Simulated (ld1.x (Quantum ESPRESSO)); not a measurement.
**Varying the ultrasoft potential for Cm (Z = 96)**

Base potential:

```json
{"Element": "curium", "Generator": "ld1.x (Quantum ESPRESSO) 7.5", "Type": "ultrasoft", "Functional": "LDA (PZ)", "Relativity": "scalar-relativistic", "Frozen core": "[Xe] 4f14", "Valence charge": "28", "Reference configuration": "5d10 5f7 6s2 6p6 6d1 7s2 7p0", "Partial waves": "6s (bound): rcut 2.25, rcutus 2.55 bohr; 7s (bound): rcut 2.25, rcutus 2.55 bohr; 6p (bound): rcut 2.55, rcutus 2.80 bohr; 7p (bound, empty): rcut 2.55, rcutus 2.80 bohr; 5d (bound): rcut 1.15, rcutus 1.25 bohr; 6d (bound): rcut 1.15, rcutus 1.25 bohr; 5f (bound): rcut 1.50, rcutus 1.60 bohr; 5f channel at 0.3 Ry: rcut 1.50, rcutus 1.60 bohr", "Local potential": "all-electron potential smoothed inside 1.20 bohr (lloc = -1)", "Core correction": "a·sin(br)/r model core inside 1.30 bohr", "Augmentation charge": "PSQ, inside the norm-conserving radii"}
```

All-electron outer shells of the reference configuration (LDA (PZ), scalar-relativistic, ld1.x):

| shell | level (eV) | outermost node (bohr) | outermost maximum (bohr) |
| --- | --- | --- | --- |
| 5s | -374.46 | 0.35 | 0.58 |
| 5p | -247.42 | 0.38 | 0.65 |
| 5d | -121.03 | 0.40 | 0.73 |
| 6s | -56.28 | 0.71 | 1.23 |
| 6p | -26.10 | 0.82 | 1.49 |
| 5f | -6.92 | 0.40 | 0.91 |
| 7s | -4.71 | 1.60 | 3.23 |
| 6d | -2.18 | 0.98 | 2.25 |
| 7p | -1.18 | 2.06 | 4.76 |

Cutoffs, loose and tight: the cutoffs (Ry, on a coarse ladder) from which the occupation-weighted sum of valence levels, in a spherical-Bessel basis at the reference potential, stays within 10 and 1 mRy of its value at 400 Ry. They do not see the model core or the augmentation charge, which bear on the density cutoff. Test errors are all-electron minus pseudo excitation energies from the reference, over the configurations 5d10 5f7 6s2 6p6 6d1 7s1 7p0; 5d10 5f7 6s2 6p6 6d1 7s0 7p0; 5d10 5f7 6s2 6p6 6d0 7s0 7p0; 5d10 5f7 6s1 6p6 6d1 7s2 7p0; 5d10 5f8 6s2 6p6 6d1 7s0 7p0; 5d10 5f7 6s2 6p6 6d1 7s1.5 7p0; 5d10 5f6 6s2 6p6 6d2 7s2 7p0 (two spin-polarised tests are not counted in the largest error). A dash means not determined; rows that change the core or the reference have their own tests. The largest error is taken over the tests solved by every variant that gives reliable tests at all: 5d10 5f6 6s2 6p6 6d2 7s2 7p0; 5d10 5f7 6s1 6p6 6d1 7s2 7p0; 5d10 5f7 6s2 6p6 6d0 7s0 7p0; 5d10 5f7 6s2 6p6 6d1 7s0 7p0; 5d10 5f7 6s2 6p6 6d1 7s1 7p0; 5d10 5f7 6s2 6p6 6d1 7s1.5 7p0; 5d10 5f8 6s2 6p6 6d1 7s0 7p0.

A true bound ghost makes a file unfit for plane-wave use even where its test errors are small: the radial tests pick states by their node count and pass the ghost by.

Cutoffs are not given where the Bessel-basis levels miss the radial ones by over 6 mRy, ghosts where they miss by over 20 mRy; a channel whose overlap is not positive is not tested.

A file whose overlap is not positive is unfit for use, and its test errors describe a broken file.

```csv
change,outcome,"cutoff, loose","cutoff, tight",bound ghosts,largest test error (meV)
base,"generated, overlap not positive",–,–,not determined (overlap not positive),-255
"core [Xe] 4f14 5d10, valence charge 18; reference 5f7 6s2 6p6 6d1 7s2 7p0; waves now 6s (bound): rcut 1.70, rcutus 1.90 bohr; 7s (bound): rcut 1.70, rcutus 1.90 bohr; 6p (bound): rcut 2.20, rcutus 2.35 bohr; 7p (bound): rcut 2.20, rcutus 2.35 bohr; 6d (bound): rcut 3.20, rcutus 4.30 bohr; 6d channel at 2.6 Ry: rcut 3.20, rcutus 4.30 bohr; 5f (bound): rcut 1.15, rcutus 1.30 bohr; 5f channel at 0.3 Ry: rcut 1.15, rcutus 1.30 bohr; local potential all-electron potential smoothed inside 3.30 bohr (lloc = -2); core correction Bessel-smoothed model core inside 0.80 bohr",generated,110 Ry,180 Ry,none,-177 over the solved tests; test run stopped at test 8 of 9 (negative rho)
"wave 5f channel at 0.3 Ry: rcut 1.50, rcutus 1.60 bohr becomes 5f channel at 0.23 Ry: rcut 1.50, rcutus 1.60 bohr","generated, overlap not positive",–,–,not determined (overlap not positive),-255
"all radii but the core radius scaled by about 0.76 (s 1.94, p 2.14, d 0.96, f 1.22 bohr, rcut 1.72/1.94/0.88/1.14); local potential all-electron potential smoothed inside 0.92 bohr (lloc = -1)","generated, overlap not positive",–,–,not determined (overlap not positive),-212
type RRKJ; waves now 6s (bound): rc 2.55 bohr; 6p (bound): rc 2.80 bohr; 5f (bound): rc 1.60 bohr; 5d (bound): rc 1.25 bohr; local potential the d channel,failed: run_pseudo: Errors in PS-KS equation,–,–,–,–
fully relativistic,failed: find_q: problem finding q,–,–,–,–
reference 5d10 5f7 6s2 6p6 6d1 7s0 7p0,"generated, overlap not positive",–,–,not determined (overlap not positive),test run stopped at test 1 of 9 (negative rho)
```

Q: What comes out with this change to the base: waves 6s (bound): rcut 2.25, rcutus 3.48 bohr; 7s (bound): rcut 2.25, rcutus 3.48 bohr?

A: outcome: failed: chargeps: negative rho. Cause: the pseudo-density turned negative during the self-consistent test, most likely because a state had been found with a wrong node count and its wave set to zero before.

Q: What comes out with this change to the base: local potential all-electron potential smoothed inside 2.75 bohr (lloc = -2)?

A: outcome: generated; cutoff, loose: 120 Ry; cutoff, tight: 200 Ry; bound ghosts: none; largest test error (meV): test run stopped at test 1 of 9 (negative rho).

Q: What comes out with this change to the base: waves 6p (bound): rcut 2.55, rcutus 3.80 bohr; 7p (bound): rcut 2.55, rcutus 3.80 bohr?

A: outcome: generated, overlap not positive; bound ghosts: p (s, d not tested, overlap not positive); largest test error (meV): test run stopped at test 1 of 9 (negative rho). A file whose overlap is not positive is unfit for use, and its test errors describe a broken file.

Run times: 10 timed runs behind this (3 unconverged or failed) lasted 0.45 to 7.9 s of wall time each (median 2.7 s), on one thread (processor not recorded).
